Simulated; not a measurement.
Results of a calculation; reference values are marked as such.
Kinetic energies: the exact non-interacting value of the Kohn-Sham orbitals and orbital-free approximations, in hartree. Species: He+ 1s1; I5+ [Kr] 4d10 5s2; Fr [Rn] 7s1; Re [Xe] 4f14 5d5 6s2; Be3+ 1s1. Level of theory: non-relativistic Kohn-Sham, exchange-only LDA, spin-polarised, spherical densities, point nucleus (a radial shooting solver on a logarithmic mesh with Libxc functionals). Every spin shell is full or empty, so the densities are truly spherical. Functionals are evaluated on that one density, not self-consistently.

exact: He+ 1.91259; I5+ 6904.39; Fr 22461.2; Re 15772.7; Be3+ 7.82365
Thomas-Fermi: He+ 1.7473; I5+ 6544.2; Fr 21455; Re 15023; Be3+ 7.1653
von Weizsacker: He+ 1.9126; I5+ 2816.4; Fr 7724.7; Re 5707.2; Be3+ 7.8236
TF + vW: He+ 3.6599; I5+ 9360.6; Fr 29180; Re 20731; Be3+ 14.989
APBEK: He+ 1.9479; I5+ 6911.7; Fr 22474; Re 15774; Be3+ 7.9836
revAPBEK: He+ 1.9650; I5+ 6923.7; Fr 22504; Re 15797; Be3+ 8.0534
Perdew 92: He+ 1.9602; I5+ 6857.8; Fr 22315; Re 15659; Be3+ 8.0363
LKT: He+ 3.1020; I5+ 8200.1; Fr 25923; Re 18338; Be3+ 12.715
DePristo-Kress: He+ 1.9618; I5+ 6896.5; Fr 22419; Re 15736; Be3+ 8.0473

Cost: 5 timed runs behind this took 0.08 to 0.43 s of wall time each (median 0.29 s), on one thread of Arm Neoverse N1. The hosts were shared with other jobs.
